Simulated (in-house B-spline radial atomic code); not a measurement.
Configurations of the uranium ion U⁴⁺, with energies counted from [Rn] 5f2. All numbers are computed (Dirac-Hartree-Fock, average of configuration; Fermi nucleus of rms radius 5.8571 fm) with an all-electron radial atomic-structure program (B-spline basis), not measured. Energies include first-order Breit, QED and recoil terms.

Occupations are held fixed; configurations that lie above the ionisation limit could autoionise.

| configuration | E - E(ref) (eV) | highest orbital | its <r> (bohr) |
| --- | --- | --- | --- |
| [Xe] 4f14 5d10 5f2 6s2 6p5 6d1 | 26.697 | 6d5/2 | 2.378 |
| [Rn] 5f1 9d1 | 35.782 | 9d5/2 | 11.12 |
| [Rn] 5f1 10s1 | 35.804 | 10s1/2 | 11.63 |
| [Rn] 5f1 8g1 | 39.217 | 8g7/2 | 16.78 |
| [Xe] 4f14 5d10 5f2 6s2 6p5 10s1 | 55.183 | 10s1/2 | 11.68 |
| [Xe] 4f14 5d9 5f2 6s2 6p6 7s1 | 112.72 | 7s1/2 | 3.046 |
| [Xe] 4f14 5d9 5f2 5g1 6s2 6p6 | 133.8 | 5g7/2 | 5.335 |

**Question.** Order these further configurations by energy, lowest first.
A. [Rn] 5f1 8p1
B. [Rn] 5f1 6g1
C. [Xe] 4f14 5d9 5f2 6s2 6p6 10s1
D. [Rn] 5f1 7d1
E. [Rn] 5f1 7g1

**Answer.** D (24.839 eV), A (28.142 eV), B (35.025 eV), E (37.562 eV), C (138.73 eV).

**Question.** How far above the reference does [Xe] 4f14 5d9 5f2 6s2 6p6 10g1 lie?

**Answer.** 144.11 eV; its least bound orbital is 10g7/2 with <r> = 27.42 bohr.

**Question.** How far above the reference does [Xe] 4f14 5d9 5f2 6s2 6p6 9s1 lie?

**Answer.** 134.96 eV; its least bound orbital is 9s1/2 with <r> = 8.173 bohr.

Timing: 15 timed runs behind this took 1.9 to 4.8 s of wall time each (median 2.1 s), on one thread (processor not recorded).
